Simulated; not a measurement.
Polarisability of the thorium ion Th+, [Rn] 6d1 7s2, at imaginary frequency. Calculated with a radial shooting solver on a logarithmic mesh with Libxc functionals: scalar-relativistic Kohn-Sham, exchange-only LDA, spin-polarised, spherical densities, finite nucleus; open shells are filled with parallel spins first (spin-orbit coupling, left out, can overturn this in heavy ions); Fermi nuclear charge, rms radius 5.7848 fm. Response by self-consistent Sternheimer equations with the Hartree and adiabatic exchange-only LDA kernel, the relativistic mass of each level held fixed and spin-orbit coupling left out.

| w (hartree) | alpha1(iw) (bohr^3) |
|---|---|
| 0.00266 | 85.96 |
| 0.0143 | 85.52 |
| 0.0360 | 83.14 |
| 0.0697 | 76.29 |
| 0.118 | 63.53 |
| 0.186 | 47.33 |
| 0.280 | 32.40 |
| 0.413 | 21.28 |
| 0.605 | 13.74 |
| 0.892 | 8.646 |
| 1.35 | 5.129 |
| 2.12 | 2.779 |
| 3.59 | 1.320 |
| 6.94 | 0.4876 |
| 17.5 | 0.1105 |

Static values: alpha1 = 85.97 bohr^3 (12.74 angstrom^3; uncoupled 144.6). C6 = 1233, triple-dipole C9 = 74150 atomic units. One-pole (London) frequency 4 C6 / (3 alpha1^2) = 0.222 hartree, against 0.326 for minus the highest occupied eigenvalue.

Time and hardware: the calculation behind this took 2.5 s (wall time) on one thread (processor not recorded).
